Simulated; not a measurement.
Program: an electronic-structure code. Geometries: PBE0-D4/def2-TZVP. ΔE: electronic, gas phase. CCSD(T)/CBS adds triple-zeta CCSD(T) − MP2 to the extrapolated MP2 energy (def2 sets, frozen cores). This one scheme is used for every species, atoms too. DFT in def2-TZVPP. B3LYP here is the variant with VWN-RPA as its local correlation; programs differ in this. No spin–orbit coupling; open shells (•) take unrestricted orbitals. Spin–orbit coupling would lower the free atoms: a little for C, Si. Bonds to Zn are less sure, by a few kJ/mol each and by 10 to 20 or more in all where they break to atoms, as the def2 sets lack core-valence functions. Scalar relativity is left out up to krypton.

Reaction (atomization): `[ZnH][C]1=C[SiH2]1` → 2 C• + 4 H• + Si• + Zn (atom)

`[ZnH][C]1=C[SiH2]1`:

```xyz
8

Zn    0.815   -1.415    1.566
C     0.168   -0.104    0.335
C     0.034    1.213    0.146
Si   -0.634    0.330   -1.267
H     1.314   -2.522    2.509
H     0.288    2.099    0.718
H     0.109    0.234   -2.546
H    -2.094    0.165   -1.462
```

Question: What is ΔE at CCSD(T)/CBS? (Best estimate.)

Answer: Computed: +2553.0 kJ/mol.

Question: What do these levels give: PBE0-D4, B2PLYP, B3LYP, CCSD/def2-TZVPP, HF/def2-QZVPP, MP2/def2-QZVPP? (Estimate.)

Answer: the program gave: PBE0-D4 2575.6, B2PLYP 2524.9, B3LYP 2512.3, CCSD/def2-TZVPP 2439.8, HF/def2-QZVPP 1845.5, MP2/def2-QZVPP 2584.5 kJ/mol.

Largest T1 diagnostic among the species: 0.017.

In def2-TZVPP, CCSD(T) changes the Hartree–Fock value by +649.6 kJ/mol (the triples alone add +48.8 kJ/mol) and MP2 changes it by +706.2 kJ/mol; breaking electron pairs costs correlation energy, which Hartree–Fock lacks. The D4 term adds +28.5 kJ/mol with B3LYP and +14.8 kJ/mol with PBE0; it sums over pairs of atoms, weighted by their polarisabilities, and B3LYP, whose exchange is more repulsive, gets the larger term. From PBE to PBE0 (25 % exact exchange), in def2-TZVPP and without D4, ΔE moves by −33.5 kJ/mol: exact exchange takes away binding that semilocal exchange gives to molecules.

For atomizations the MP2-based limit and the directly extrapolated one differ by several kJ/mol either way, and by 10 to 25 for some Ge, Se and Sn compounds, so smaller differences from it don't rank the levels.

Wall-clock times of runs on species here (8 atoms): PBE0-D4/def2-TZVPP single point, 2.9 s; PBE0-D4/def2-TZVP relaxation, 26 s. They ran on 4 threads of Arm Neoverse V1. The hosts were shared with other jobs. The program was a development build.
